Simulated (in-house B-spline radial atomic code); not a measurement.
**Ac²⁺: [Rn] 7s1**

Computed with an all-electron radial atomic-structure program (B-spline basis): Dirac-Kohn-Sham relativistic LDA, spherical fractional occupations, Fermi nucleus of rms radius 5.66974 fm.

Effective charges: Z_r = [3n² - l(l+1)]/(2<r>) from the radius, Z_e = n√(-2ε) from the energy, and Slater's rules. Values are occupation-weighted means over j. An effective charge above Z reflects the relativistic contraction of the inner shells.

```csv
shell,electrons,ε (eV),<r> (bohr),Z_r,Z_e,Slater
1s,2,-105950,0.01441,104.11,88.25,88.70
2s,2,-19573,0.05973,100.45,75.86,84.85
2p,6,-16745,0.05506,90.80,70.16,84.85
3s,2,-4894.2,0.1553,86.95,56.90,77.75
3p,6,-4086.3,0.1578,79.23,51.99,77.75
3d,10,-3230.7,0.1445,72.69,46.23,67.85
4s,2,-1225.8,0.3388,70.83,37.97,61.25
4p,6,-956.94,0.3614,63.64,33.55,61.25
4d,10,-640.34,0.3781,55.54,27.44,49.85
4f,14,-314.43,0.3793,47.45,19.23,38.45
5s,2,-274.41,0.7165,52.34,22.45,31.35
5p,6,-191.67,0.8025,45.48,18.77,31.35
5d,10,-94.036,0.963,35.83,13.14,17.85
6s,2,-54.381,1.598,33.80,12.00,11.25
6p,6,-34.463,1.937,27.36,9.55,11.25
7s,1,-14.903,3.685,19.95,7.33,4.20
```

The least bound orbital is 7s1/2 at -14.9 eV, and it is also the most diffuse (<r> = 3.685 bohr).

Spin-orbit splittings of the orbital energies (j = l + 1/2 above j = l - 1/2 when positive): 2p 3200 eV, 3p 731.6 eV, 3d 152 eV, 4p 187.8 eV, 4d 35.03 eV, 4f 8.865 eV, 5p 42.47 eV, 5d 6.182 eV, 6p 6.928 eV.

For the 1s electron the small component carries 11.7 % of the norm, the zero-frequency Breit interaction raises the level by 450.3 eV, self-energy by 303.3 eV, and vacuum polarisation lowers it by 72 eV.

The calculation behind this needed 4.1 s on one thread (processor not recorded).
